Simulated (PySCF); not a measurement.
Computed with PBE-D3(BJ)/def2-TZVP // PBE0-D3(BJ)/def2-SVP (PySCF). All species are isolated molecules in the gas phase. Excitations are Tamm–Dancoff values on a coarser integration grid. The basis has no diffuse functions, so Rydberg states are missing or too high.

Reference species (SMILES): `c1ccc2occc2c1` (neutral, multiplicity 1).

| Property | Value |
|---|---|
| S1 excitation (TDA) | 4.78 eV |
| T1 excitation (TDA) | 3.50 eV |
| dipole moment | 0.65 D |

Changed species: `c1cc2c(n1C)cccc2` (E = N(C); the reference has E = O).

What does the change do to the S1 excitation (TDA), T1 excitation (TDA) and dipole moment?

the S1 excitation (TDA) decreases by 0.41 eV, to 4.37 eV; the T1 excitation (TDA) falls by 0.19 eV, to 3.31 eV; the dipole moment rises by 1.80 D, to 2.45 D.
